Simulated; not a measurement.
A set of 12 reactions (ligand exchange), with CCSD(T)/CBS values in kJ/mol:

```json
{"reaction": "`C=C[SiH2]N` + `N[SiH](O)Cl` → `N[SiH2]O[SiH](N)Cl` + `C=C`", "ΔE": "-124.5"}
{"reaction": "`C#C[SiH2][CH](F)[AlH2]` + PH₃ → `C#C[SiH2]P` + `F[CH2][AlH2]`", "ΔE": "-5.2"}
{"reaction": "`[OH][Ti]([OH])([OH])[Cl]` + HI → `[OH][Ti]([OH])([OH])[I]` + HCl", "ΔE": "1.9"}
{"reaction": "`[CH3][In]([NH2])[CH2]F` + NH₃ → `[CH3][In]([NH2])[NH2]` + `CF`", "ΔE": "-48.2"}
{"reaction": "`F[Si](F)(F)[SiH3]` + `CC[SiH2]O` → `CC[SiH2]O[SiH3]` + `F[SiH](F)F`", "ΔE": "-116.6"}
{"reaction": "`[OH][Al]([F])[CH2][SiH3]` + CH₃NH₂ → `C[NH][Al]([OH])[F]` + `C[SiH3]`", "ΔE": "-70.8"}
{"reaction": "`C=C[Si](O)(O)O[SiH3]` + H₂S → `C=C[Si](O)(O)S` + `O[SiH3]`", "ΔE": "69.8"}
{"reaction": "`F[Si](F)(F)[GeH3]` + H₂S → `[SH][GeH3]` + `F[SiH](F)F`", "ΔE": "-37.6"}
{"reaction": "`S=C[SiH2][SnH3]` + H–F → `F[SiH2]C=S` + `[SnH4]`", "ΔE": "-96.6"}
{"reaction": "`B[SiH](Cl)Br` + `[CH3][AlH][OH]` → `B[O][AlH][CH3]` + `Cl[SiH2]Br`", "ΔE": "-162.0"}
{"reaction": "`[F][Ga]([SH])[SeH]` + NH₃ → `[NH2][Ga]([F])[SH]` + H₂Se", "ΔE": "64.0"}
{"reaction": "`CN(C)[Si](N)(N(C)C)N(C)C` + HCl → `CN(C)[Si](Cl)(N(C)C)N(C)C` + NH₃", "ΔE": "-55.9"}
```

Isolated molecules relaxed with PBE0-D4/def2-TZVP; ΔE leaves out vibrations. CCSD(T)/CBS adds triple-zeta CCSD(T) − MP2 to the extrapolated MP2 energy (def2 sets, frozen cores). This one scheme is used for every species. Functionals use def2-TZVPP. B3LYP here is the variant with VWN-RPA as its local correlation; programs differ in this. Elements past krypton have def2 core potentials. For Br, Ga, Ge, I, In, Se, Sn, Ti outer-core shells are correlated without core-valence functions, which leaves a few kJ/mol of doubt a bond. Scalar relativity is left out up to krypton. One conformer a species, not always the lowest. Close contacts that the SMILES don't draw, and that count in the energies: Br···B 2.50 Å in `B[SiH](Cl)Br`.

(1) Give the mean, mean absolute and largest difference (level minus CCSD(T)/CBS, kJ/mol) for: PBE-D4, B3LYP-D4, ωB97X-V, ωB97M-V, B2PLYP, r2SCAN, PBE0, B3LYP, HF/def2-TZVPP, HF/def2-QZVPP, MP2/def2-QZVPP, SCS-MP2/def2-QZVPP, HF/CBS(def2), CCSD/CBS(def2). (Estimate.)

The largest T1 diagnostic in the set is 0.024, for `[OH][Ti]([OH])([OH])[Cl]` (customary mark 0.02).

CCSD(T)/CBS is a level of theory with its own doubt, and the functionals carry their triple-zeta basis error, so these figures describe this set and don't rank the functionals.

## Answers

(1) The program gave:
```csv
level,mean,mean absolute,largest
PBE-D4,9.0,12.2,31.2
B3LYP-D4,0.6,3.9,6.6
ωB97X-V,0.6,4.0,-12.7
ωB97M-V,1.1,3.8,-13.3
B2PLYP,-2.7,3.9,-14.8
r2SCAN,2.4,5.0,10.6
PBE0,4.8,7.5,21.7
B3LYP,-1.1,6.0,-16.2
HF/def2-TZVPP,-12.1,17.7,-48.7
HF/def2-QZVPP,-12.8,18.9,-50.7
MP2/def2-QZVPP,-3.5,3.7,-10.3
SCS-MP2/def2-QZVPP,-5.3,5.7,-13.6
HF/CBS(def2),-12.9,19.1,-50.9
CCSD/CBS(def2),-1.3,2.8,-7.0
```

Wall-clock times of runs on species here (2 to 31 atoms): PBE0-D4/def2-TZVPP single point (43 runs), 0.15 to 12 s each on 2 to 11 threads, plus one NVIDIA H100 GPU for 7 of the runs; B97M-V/def2-TZVPP single point (33 runs), 0.45 to 21 s each on 2 to 11 threads, plus one NVIDIA H100 GPU for 3 of the runs; CCSD(T)/def2-TZVPP single point (43 runs), 0.25 s to 14 min each on 2 to 11 threads, plus one NVIDIA H100 GPU for 9 of the runs; PBE0-D4/def2-TZVP vibrational analysis (31 runs), 1.2 s to 5.3 min each on 2 to 4 threads, plus one NVIDIA H100 GPU for 2 of the runs. They ran on various AMD EPYC, Arm Neoverse and Intel Xeon processors (where recorded). Some hosts and some GPUs were shared, so the times are rough. The program was a development build.
